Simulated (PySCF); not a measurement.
Ga(H)2(OH)(AsH3) (AsGaH₆O), SMILES [AsH3].[OH][GaH2] (of its parts, which are bonded in the computed structure), neutral, multiplicity 1.

The structure is a stationary point at PBE0-D3(BJ)/def2-SVP. The structure was generated by enumeration; whether it is a known compound was not checked.

Two levels are set side by side: TDA-PBE/def2-SVPD (PySCF) and TDA-ωB97X/def2-SVPD (PySCF). Vertical, same geometry. The lowest singlet is HOMO→LUMO 70 %, HOMO→LUMO+1 28 % with PBE and HOMO→LUMO 36 %, HOMO→LUMO+2 32 %, HOMO→LUMO+1 15 % with the other functional; states are paired by order. Differences are taken from unrounded values.

| quantity | TDA-ωB97X |
|---|---|
| lowest singlet excitation (eV) | 6.77 |
| lowest triplet excitation (TDA) (eV) | 6.14 |
| first bright state (f over 0.05) (eV) | 7.18 |
| its oscillator strength | 0.38 |

Task: What does TDA-PBE give, and how far is it from TDA-ωB97X? (The exact figures need the calculation; the answer reports its results.)

Result: 
```json
[
 {"quantity": "lowest singlet excitation (eV)", "TDA-PBE": "5.40", "TDA-PBE minus TDA-ωB97X": "-1.37"},
 {"quantity": "lowest triplet excitation (TDA) (eV)", "TDA-PBE": "5.09", "TDA-PBE minus TDA-ωB97X": "-1.05"},
 {"quantity": "first bright state (f over 0.05) (eV)", "TDA-PBE": "5.79", "TDA-PBE minus TDA-ωB97X": "-1.39"},
 {"quantity": "its oscillator strength", "TDA-PBE": "0.06", "TDA-PBE minus TDA-ωB97X": "-0.31"}
]
```

Functionals without exact exchange tend to place singlet excitations lower, as here. Differences between two approximate levels are no errors against the true value.

Rough cost on one machine, each run with all the roots and properties that it gave: TDA-ωB97X against TDA-PBE about 5 times.
